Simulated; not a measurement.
Cl$_{6}$W, charge -1, doublet, at a GFN2-xTB geometry (such geometries of metal compounds can be far from the true shape) (the multiplicity is a formal guess) (core potentials on W) (a gas-phase anion, which may not be bound at this level).

Input for the program:
Input:
```yaml
crystal:
  periodic: [false, false, false]
  atoms:
    - {symbol: W, position_ang: [0.00000000, 0.00000000, -0.00000000]}
    - {symbol: Cl, position_ang: [2.07455780, 0.87757364, -0.67268302]}
    - {symbol: Cl, position_ang: [0.67918632, 0.11721468, 2.24753079]}
    - {symbol: Cl, position_ang: [-0.67918632, -0.11721468, -2.24753079]}
    - {symbol: Cl, position_ang: [-2.07455780, -0.87757364, 0.67268302]}
    - {symbol: Cl, position_ang: [-0.87255021, 2.17774040, 0.15010296]}
    - {symbol: Cl, position_ang: [0.87255021, -2.17774040, -0.15010296]}
basis:
  gaussian:
    orbitals: def2-SVP
hamiltonian:
  xc: pbe
total_charge: -1
magnetization: {spin_polarized: true, initial_magnetization: 1}
```

### Question
Estimate the total energy that PBE/def2-SVP run with an electronic-structure code returns for this input.

### Answer
-2826.7181 Eh

### Question
Give the number of basis functions at the level PBE/def2-SVP.

### Answer
140

### Question
What is the computed <S^2> (PBE/def2-SVP)?

### Answer
0.754

A gas-phase anion may not be bound at this level; its values then depend on the basis.
